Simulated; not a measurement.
Reactions of `BCBO`.

Isolated molecules relaxed with PBE0-D4/def2-TZVP; ΔE leaves out vibrations. CBS: MP2 limit from def2 TZ/QZ plus the TZ coupled-cluster correction, frozen cores. This one scheme is used for every species. Double bonds are as drawn, so ΔE can hold a change between cis and trans. Scalar relativity is left out up to krypton. Each species was taken in one conformer, which may not be the lowest.

Task: Order these by ΔE at CCSD(T)/CBS, lowest first. (An estimate is asked.)
A. `BCBO` + `OCO` → `BCOCO` + `BO`
B. `BCBO` + `[CH3][Zn][N]([SiH3])[SiH3]` → `OBN([SiH3])[SiH3]` + `B[CH2][Zn][CH3]`
C. `BCBO` + `COC[SiH2]F` → `BCBF` + `COC[SiH2]O`
D. `BCBO` + `C/C=C\F` → `BO` + `BC/C(C)=C\F`
E. `BCBO` + `N=C=N` → `BN=C=N` + `CBO`

Result: E (-101.7 kJ/mol), B (-76.4 kJ/mol), C (+33.0 kJ/mol), D (+50.6 kJ/mol), A (+107.5 kJ/mol).

Largest T1 diagnostic: 0.017, for `N=C=N`.

Wall-clock times of runs on species here: PBE0-D4/def2-TZVP vibrational analysis (8 runs), 10 s to 2.7 min each. They ran on 2 to 4 threads of various AMD EPYC and Arm Neoverse processors (where recorded), plus one NVIDIA H100 GPU for one of the runs. Some shared hosts and GPUs; development build.
